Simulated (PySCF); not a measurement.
An EPR property job and its printed output. Input:

```
{"job": {"kind": "epr", "basis": "pcH-1"}, "charge": 0, "multiplicity": 2}
C     -2.195742     0.229333     0.412178
C     -0.969176     0.116029    -0.081513
O     -0.373522     1.116270    -0.774976
B      0.885343     1.179501    -1.249381
O      1.893435     0.364701    -0.889467
C      1.764130    -0.583407     0.132848
Se     0.027737    -1.540036     0.055802
H     -2.650273    -0.587531     0.942034
H     -2.758052     1.138263     0.288609
H      1.828013    -0.098717     1.114181
H      2.553532    -1.331734     0.023723
```

The calculation used PySCF, UKS B3LYP, def2-TZVP with uncontracted s and p shells and three added tight s functions on Se, pcH-1 on B C H O, non-relativistic, mean-field spin-orbit, GIAO. One conformer (not necessarily the lowest) at the GFN2-xTB geometry, without solvent, vibrations or thermal averaging. Scalar relativity, which matters for contact couplings of copper and heavier atoms, is left out. The geometry wasn't refined by DFT: couplings that depend on bond lengths, twists or pyramidal angles can differ widely from those at the functional's own minimum.

Output of the driver script. The program numbers atoms from 0.

```
UKS, coarse grid
  cycle   1  E = -2693.46336404  |g| = 1.56e+00
  cycle   2  E = -2693.23708762  |g| = 1.14e+00
  cycle   3  E = -2693.48404150  |g| = 6.43e-01
  cycle   4  E = -2693.62316098  |g| = 7.82e-02
  cycle   5  E = -2693.62396994  |g| = 4.52e-02
  cycle   6  E = -2693.62476498  |g| = 1.34e-02
  cycle   7  E = -2693.62482536  |g| = 3.15e-03
  cycle   8  E = -2693.62482930  |g| = 1.25e-03
  cycle   9  E = -2693.62483145  |g| = 3.98e-04
UKS, final grid
  cycle   1  E = -2693.62484217  |g| = 5.53e-04
  cycle   2  E = -2693.62484191  |g| = 9.69e-04
  cycle   3  E = -2693.62484230  |g| = 9.86e-05
  cycle   4  E = -2693.62484231  |g| = 4.73e-05
  cycle   5  E = -2693.62484231  |g| = 3.39e-05
  cycle   6  E = -2693.62484232  |g| = 1.49e-05
E = -2693.62484232 Eh   <S^2> = 0.7521 (exact 0.7500)
g shifts (ppm)      1          2          3
  rmc          -136       -136       -136
  gc            -26         18         23
  oz_so       -3794      -2318        -80
  total       -3955      -2435       -192
hyperfine (MHz)  atom isotope    a_iso     a_fc   dipolar eigenvalues
    0   13C      -0.08      -0.08     -1.30     -0.06      1.36
    1   13C      30.89      30.82     -3.89     -2.98      6.87
    2   17O    -155.64    -155.65     -9.86      2.01      7.86
    3   11B     788.88     788.98    -36.47    -29.71     66.17
    4   17O    -151.27    -151.24     -9.53      1.36      8.17
    5   13C      29.57      29.41     -4.21     -3.96      8.17
    6  77Se      -1.51      -0.71     -7.81     -6.15     13.96
    7    1H       3.04       3.04     -0.88     -0.53      1.41
    8    1H       1.21       1.22     -1.29     -1.00      2.29
    9    1H      -3.90      -3.92     -3.04     -1.11      4.15
   10    1H      -1.52      -1.55     -2.75     -1.45      4.20
```

|g| in the SCF lines is the orbital gradient. In the g block, columns 1 to 3 are the principal axes in rising order; rmc is the relativistic mass correction, gc the gauge correction and oz_so the orbital-Zeeman/spin–orbit term. a_fc is the Fermi-contact part of a_iso, the rest being spin–orbit.

Problem. What does the output say about convergence, stability and spin contamination?

Solution. The SCF converged after 15 cycles in all, 9 of them on the coarse grid; no stability test was run. The unrestricted determinant has ⟨S²⟩ = 0.7521 (exact 0.7500), so spin contamination is small.

Problem. What are the principal g values and g_iso?

Solution. Adding the total shifts to 2.002319 gives 1.99836, 1.99988, 2.00213; their mean shift is -2194 ppm, so g_iso = 2.00013.

Problem. Which couplings shape the isotropic spectrum at natural abundance (0.05 mT or more)? Keep the log's numbering.

Solution. atom 3 (11B, I = 3/2): 788.9 MHz = 28.18 mT in magnitude, a 1:1:1:1 quartet; atom 7 (1H, I = 1/2): 3.0 MHz = 0.11 mT in magnitude, a 1:1 doublet; atoms 9, 10 (1H, I = 1/2): mean -2.7 MHz = 0.10 mT in magnitude, a 1:2:1 triplet. Together 24 lines to first order. Class means assume fast exchange of nuclei equivalent by connectivity; if that motion is slow, each nucleus keeps its own coupling. Main isotope only: 11B (natural samples also hold 20 % 10B, magnetic too, which adds its own pattern).

Problem. How large is the spin–orbit part of a_iso for atom 6 (77Se)?

Solution. a_iso − a_fc = -1.51 − (-0.71) ≈ -0.79 MHz.

The species is `C=C1O[B]OC[Se]1` [radical]. The run used 276 basis functions and 11 iterations of the response equations. 

On one thread, Arm Neoverse V2 (aarch64), no GPU, on a shared host, this took 2.1 min wall (with the writing of density and orbital grids) and 1.1 GiB of memory at its peak.
Labels such as C1 count atoms from 1, the log's own numbers from 0.
